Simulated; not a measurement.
The astatine anion At-, [Rn], held by a Watson sphere: a shell of charge +0.66 at radius R that stands for the Madelung well of a crystal (potential energy -0.66/R inside, -0.66/r outside, in hartree with lengths in bohr). Method: scalar-relativistic Kohn-Sham, PBEsol, spin-unpolarised, spherical densities, point nucleus; computed with a radial shooting solver on a logarithmic mesh with Libxc functionals. Response by self-consistent Sternheimer equations with the Hartree and adiabatic LDA kernel, the relativistic mass of each level held fixed and spin-orbit coupling left out. The sphere does not respond.

R (bohr),e(5d) (eV),e(6s) (eV),e(6p) (eV),<r> 6p (bohr),sum of <r^2> (bohr^2),X-ray form factor at sin(theta)/lambda = 0.1 1/angstrom,alpha (bohr^3)
3.21,-36.287,-16.557,-4.359,2.742,89.15,80.598,58.18
4.6,-35.644,-15.751,-3.592,2.821,92.81,80.493,73.22
5.14,-35.398,-15.483,-3.317,2.837,93.66,80.475,78.21
5.6,-35.200,-15.274,-3.103,2.846,94.20,80.466,81.90
6.11,-34.997,-15.064,-2.887,2.854,94.64,80.459,85.39
6.48,-34.860,-14.925,-2.745,2.858,94.89,80.455,87.55

Cost: 6 timed runs behind this took 0.21 to 0.25 s of wall time each (median 0.23 s), on one thread (processor not recorded).
